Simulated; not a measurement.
Starting geometry of a relaxation: [PbH3]−, start shape: T-shaped.

```xyz
4

Pb    -0.4537     0.0000     0.0000
H     -0.4537     0.0000     1.8149
H     -0.4537     0.0000    -1.8149
H      1.3612     0.0000     0.0000
```
Charge -1, spin multiplicity 1.

Q: What does the optimisation end at, by frozen-core CCSD(T)/def2-TZVPD with def2 ECPs, restricted as run?

A: After 9 energy evaluations the energy has fallen by 68.7 kcal/mol and the intended bonds are there, in a shape that is pyramidal, angles summing to 274°. The end point (C3v): minimum.

Final geometry:
Bonds (Å): Pb1–H2 1.878, Pb1–H3 1.878, Pb1–H4 1.878; angles (°): H2–Pb1–H3 91.4, H2–Pb1–H4 91.4, H3–Pb1–H4 91.4.

The run left the plane of its flat start without a push: numerical noise or an electronic solution of lower symmetry broke it. Frozen orbitals beyond the core potentials: 4. Spin–orbit coupling is left out, which matters for heavy atoms. Bonds are judged by distance (1.2 times the sum of covalent radii, 1.32 for bridging hydrogen, 1.5 where pieces are held stiffly; atoms across a flat four-ring of two O, N, S or halogen bridges, and doubly bridged s-block atoms, are not joined).
